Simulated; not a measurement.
Molecular dynamics of BFH4O2

Input file:

```yaml
crystal:
  periodic: [false, false, false]
  atoms:
    - { symbol: B, position_ang: [0.007563, 0.059405, 0.068938] }
    - { symbol: O, position_ang: [-0.013751, -0.039878, 1.600036] }
    - { symbol: H, position_ang: [-0.758004, -0.564391, 1.929579] }
    - { symbol: H, position_ang: [1.112741, 8.8e-05, -0.392114] }
    - { symbol: O, position_ang: [-1.017948, -0.52339, -0.621767] }
    - { symbol: H, position_ang: [-1.905626, -0.331788, -0.296187] }
    - { symbol: F, position_ang: [-0.332675, 1.711491, 0.380509] }
    - { symbol: H, position_ang: [-0.266701, 1.144161, 1.372604] }
basis:
  gaussian: { orbitals: def2-SVP }
hamiltonian:
  xc: b3lyp
  dispersion: d4
md:
  timestep: 0.5
  n_steps: 200
  ensemble: nve
  temperature: 100.0
  initial_velocities: maxwell_boltzmann
  seed: 11179
```

Launched with:

```bash
$ dft run input.yaml --threads 2 --pin off --max-ram 3072MiB --backend cpu --events-out ev --progress --plain --runs-dir out
```

It starts at the highest image of a converged band. Of that band: The profile has 2 maxima (images 3, 5) with wells between them (image 4): this band takes more than one step, which may be the mechanism or a detour left from its start path. A vibrational analysis at the climbing image gives one clearly imaginary mode, 961i cm⁻¹: a first-order saddle point.

Output, in part (step lines, the closing report, with atoms numbered from 0):

```
md step     0: t =     0.00 fs  T =   100.0 K  F+E_penalty+E_count = -7548.80962589 eV  E_kin = 0.077556 eV  conserved = -7548.73206989 eV  (24 SCF iters)
md step     1: t =     0.50 fs  T =    94.9 K  F+E_penalty+E_count = -7548.80560760 eV  E_kin = 0.073638 eV  conserved = -7548.73197010 eV  (30 SCF iters)
md step     2: t =     1.00 fs  T =    82.0 K  F+E_penalty+E_count = -7548.79527582 eV  E_kin = 0.063605 eV  conserved = -7548.73167131 eV  (30 SCF iters)
md step     3: t =     1.50 fs  T =    67.0 K  F+E_penalty+E_count = -7548.78330171 eV  E_kin = 0.051978 eV  conserved = -7548.73132376 eV  (30 SCF iters)
md step     4: t =     2.00 fs  T =    56.6 K  F+E_penalty+E_count = -7548.77504396 eV  E_kin = 0.043917 eV  conserved = -7548.73112692 eV  (30 SCF iters)
md step     5: t =     2.50 fs  T =    54.6 K  F+E_penalty+E_count = -7548.77352710 eV  E_kin = 0.042332 eV  conserved = -7548.73119524 eV  (23 SCF iters)
md step     6: t =     3.00 fs  T =    59.6 K  F+E_penalty+E_count = -7548.77772572 eV  E_kin = 0.046253 eV  conserved = -7548.73147264 eV  (30 SCF iters)
md step     7: t =     3.50 fs  T =    66.5 K  F+E_penalty+E_count = -7548.78338846 eV  E_kin = 0.051607 eV  conserved = -7548.73178171 eV  (30 SCF iters)
[... lines left out ...]
Total energy: -7549.20416192 eV, -277.4281359162 hartree
Atom 0 at     0.076595    -0.898394     0.223700 Å, force     0.253641     0.796752     0.454765 eV/Å
Atom 1 at     0.036149    -0.590583     1.567429 Å, force    -0.431545    -0.557625    -0.425991 eV/Å
Atom 2 at    -0.865030    -0.676211     1.919448 Å, force     0.171787     0.314437     0.105864 eV/Å
Atom 3 at     1.172385    -1.125015    -0.220962 Å, force    -0.085038    -0.112210    -0.158219 eV/Å
Atom 4 at    -0.982806    -0.826443    -0.620544 Å, force     0.188323    -0.322510    -0.129297 eV/Å
Atom 5 at    -1.818172    -0.520490    -0.252246 Å, force    -0.107897     0.043709     0.126514 eV/Å
Atom 6 at    -0.477388     2.974532     0.351376 Å, force    -0.351047     0.027663    -0.084864 eV/Å
Atom 7 at     0.330614     2.586961     0.555165 Å, force     0.361776    -0.190216     0.111229 eV/Å
Dipole moment:    -0.265791    -0.115978     0.299207 e Å
```

The steps, from the saved trajectory:

```csv
time (fs),T (K),potential energy less start (eV),conserved less start (meV/atom)
0,100,0.000,0.00
3,60,0.032,0.07
6,26,0.058,0.11
9,57,0.033,0.02
12,68,0.025,0.04
15,60,0.032,0.12
18,98,0.002,0.03
21,130,-0.023,0.03
24,189,-0.068,0.10
27,292,-0.149,0.06
30,411,-0.241,-0.01
33,477,-0.292,0.08
36,544,-0.343,0.09
39,643,-0.421,-0.01
42,698,-0.463,0.05
45,744,-0.499,0.11
48,812,-0.552,0.02
51,838,-0.572,0.03
54,854,-0.584,0.11
57,895,-0.616,0.05
60,896,-0.617,0.01
63,833,-0.568,0.09
66,785,-0.530,0.08
69,770,-0.519,0.03
72,748,-0.502,0.07
75,741,-0.497,0.06
78,731,-0.489,0.03
81,709,-0.472,0.07
84,703,-0.467,0.06
87,706,-0.470,0.01
90,660,-0.434,0.08
93,607,-0.392,0.09
96,599,-0.387,0.00
99,583,-0.374,0.06
```

All steps were run. The conserved energy stayed within 0.14 meV per atom of its start (net change -0.024 meV per atom), so the integration is sound. The kinetic energy rose, since the run started high on the potential surface and went downhill. It ends in pieces (BH3O2 + FH), so much of that is their flight and rotation, not heat. A run of 0.1 ps of so small a system gives no equilibrium averages. The orbitals stay closed-shell, which can raise the energy where a bond breaks towards radicals; this wasn't checked here.

Between its relaxed ends the band would form B1–F7, O2–H8 and break B1–O2, F7–H8. These pairs go: B1–F7 1.72 → 3.91 Å, O2–H8 1.23 → 3.35 Å, B1–O2 1.53 → 1.38 Å, F7–H8 1.14 → 0.92 Å. In the last frame they stand as before the step (other bonds may differ from the relaxed reactants and products). It ends as BH3O2 + FH. Pairs count as bonded within 1.25 times the sum of covalent radii (0.12 Å more for H–H).

Last frame:

```xyz
8
Properties=species:S:1:pos:R:3
B 0.077 -0.898 0.224
O 0.036 -0.591 1.567
H -0.865 -0.676 1.919
H 1.172 -1.125 -0.221
O -0.983 -0.826 -0.621
H -1.818 -0.520 -0.252
F -0.477 2.974 0.351
H 0.331 2.587 0.555
```

Run time: 4.3 min on 2 threads of Arm Neoverse V1 (shared host), peak memory 0.16 GiB.
